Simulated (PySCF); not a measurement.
Molfile (atoms numbered from 1):
```
C4H8Ge2O
     RDKit          3D

 15 15  0  0  0  0  0  0  0  0999 V2000
    2.4270   -0.0468   -0.3740 Ge  0  0  0  0  0  4  0  0  0  0  0  0
    1.1510   -1.2937   -0.0886 O   0  0  0  0  0  0  0  0  0  0  0  0
   -0.1538   -0.9836   -0.0341 C   0  0  0  0  0  0  0  0  0  0  0  0
   -0.7335    0.2320   -0.1949 C   0  0  0  0  0  0  0  0  0  0  0  0
   -2.6362   -0.0131    0.0108 Ge  0  0  0  0  0  4  0  0  0  0  0  0
   -2.3643   -1.9190    0.3156 C   0  0  0  0  0  0  0  0  0  0  0  0
   -1.0424   -2.1450    0.2384 C   0  0  0  0  0  0  0  0  0  0  0  0
    3.7179   -0.8666   -0.3109 H   0  0  0  0  0  0  0  0  0  0  0  0
    2.3371    1.0024    0.7451 H   0  0  0  0  0  0  0  0  0  0  0  0
    2.1928    0.5804   -1.7573 H   0  0  0  0  0  0  0  0  0  0  0  0
   -0.1784    1.1506   -0.3922 H   0  0  0  0  0  0  0  0  0  0  0  0
   -3.2617    0.7273    1.2088 H   0  0  0  0  0  0  0  0  0  0  0  0
   -3.4704    0.2948   -1.2478 H   0  0  0  0  0  0  0  0  0  0  0  0
   -3.0900   -2.7109    0.5103 H   0  0  0  0  0  0  0  0  0  0  0  0
   -0.5660   -3.1234    0.3614 H   0  0  0  0  0  0  0  0  0  0  0  0
  1  2  1  0
  2  3  1  0
  3  4  2  0
  4  5  1  0
  5  6  1  0
  6  7  2  0
  7  3  1  0
  1  8  1  0
  1  9  1  0
  1 10  1  0
  4 11  1  0
  5 12  1  0
  5 13  1  0
  6 14  1  0
  7 15  1  0
M  END
```

Geometry: PBE0-D3(BJ)/def2-SVP; GIAO shifts from PySCF 2.14, gas phase, non-relativistic, averaged over equivalent atoms.

At PBE0/pcSseg-1 (207 basis functions, 44 s wall time on 1 thread of an Arm Neoverse V2, shared host):
| atoms | δ (ppm) |
| --- | --- |
| Ge1 | -96.2 |
| Ge5 | -133.4 |
| O2 | 133.1 |
| C3 | 176.6 |
| C7 | 156.3 |
| C6 | 139.1 |
| C4 | 85.6 |
| H15 | 6.82 |
| H14 | 6.55 |
| H8/H9/H10 | 5.11 |
| H12/H13 | 4.78 |
| H11 | 4.10 |

δ = σ(ref) − σ, references computed at the same level: GeMe4 for 73Ge (σ = 1330.28 ppm); 17O (σ = 334.56 ppm) vs H2O; 13C (σ = 184.41 ppm) and 1H (σ = 31.27 ppm) against TMS.

Q: Predict the values at KT3/pcSseg-1 on the same geometry.

A: 
```tsv
atoms	δ at KT3/pcSseg-1	change
Ge1	-109.1	-12.9
Ge5	-146.1	-12.7
O2	139.7	+6.6
C3	163.8	-12.8
C7	142.5	-13.8
C6	124.3	-14.8
C4	76.7	-8.9
H15	6.64	-0.18
H14	6.18	-0.37
H8/H9/H10	4.94	-0.17
H12/H13	4.62	-0.16
H11	3.93	-0.17
```

References, each an isolated molecule treated in the same way: GeMe4 for 73Ge (1320.18 ppm); 17O (329.03 ppm) against H2O; 13C (182.31 ppm), 1H (31.32 ppm) against TMS.

The largest change is at C6 (alkene CH). Cost: 207 basis functions, 48 s wall time on 1 thread of an Arm Neoverse V2, shared host. The order of the carbon signals is the same at both levels.

Relativistic effects, spin–orbit coupling among them, are left out; they matter for Ge and for the light atoms bonded to it. Experimental scales use liquid or dissolved standards, which lie at an offset from isolated H2O (liquid H2O: subtract about 36 ppm).
